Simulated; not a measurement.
Ta+, configuration [Xe] 4f14 5d3 6s1 (the NIST ground configuration).

All-electron calculation, Dirac Kohn-Sham, PBEsol, spin-unpolarised, spherical densities, point nucleus; open shells are shared between the two j in proportion to 2j + 1. Program: a radial shooting solver on a logarithmic mesh with Libxc functionals.

Energy parts (eV):
part                       energy
total                  -425066.80
kinetic                 477239.41
electron-nucleus      -1059895.39
Hartree                 166091.28
exchange-correlation     -8502.09

Orbitals (lengths in bohr, moments of r in powers of bohr; r(90%) holds 90 % of the orbital's charge):
orbital  occ.  eigenvalue (eV)      <r>  r(90%)  small-component weight
1s1/2       2        -67261.64  0.01866  0.0340                7.56e-02
2s1/2       2        -11554.75  0.07835   0.122                1.71e-02
2p1/2       2        -11043.09  0.06488   0.108                1.72e-02
2p3/2       4        -9773.500  0.07272   0.118                1.55e-02
3s1/2       2        -2652.159   0.2044   0.300                5.60e-03
3p1/2       2        -2424.884   0.1943   0.292                5.55e-03
3p3/2       4        -2151.598   0.2089   0.313                5.08e-03
3d3/2       4        -1767.949   0.1830   0.285                4.97e-03
3d5/2       6        -1708.412   0.1875   0.291                4.84e-03
4s1/2       2        -546.1366   0.4587   0.659                1.84e-03
4p1/2       2        -452.5058   0.4645   0.676                1.75e-03
4p3/2       4        -389.4917   0.4977   0.724                1.57e-03
4d3/2       4        -235.6913   0.5166   0.776                1.38e-03
4d5/2       6        -224.1163   0.5281   0.793                1.33e-03
4f5/2       6         -32.9826   0.6340    1.06                9.13e-04
4f7/2       8         -30.9997   0.6450    1.08                8.91e-04
5s1/2       2         -80.0815    1.101    1.59                3.99e-04
5p1/2       2         -52.9608    1.220    1.79                3.23e-04
5p3/2       4         -44.1846    1.327    1.95                2.76e-04
5d3/2     1.2         -10.9214    2.057    3.26                1.16e-04
5d5/2     1.8         -10.2795    2.134    3.39                1.08e-04
6s1/2       1         -11.6584    3.059    4.45                5.30e-05

The highest occupied level is 5d5/2 at -10.279 eV. Summed over all electrons, <r^2> = 54.00 bohr^2, which gives a Langevin (diamagnetic) susceptibility term of -42.8 x 10^-6 cm^3/mol. For comparison, the ionisation energy in NIST's Atomic Spectra Database is 16.2 eV (semi-empirical). In exact Kohn-Sham theory the highest level is minus the ionisation energy, but local and semilocal functionals leave it too shallow, through self-interaction and a potential that decays too fast; potentials with the right tail come closer.

Beside tabulated values, note that spin-unpolarised runs miss the spin-polarisation part of the exchange energy of open shells.

Timing: the calculation behind this took 0.27 s on one thread (processor not recorded).
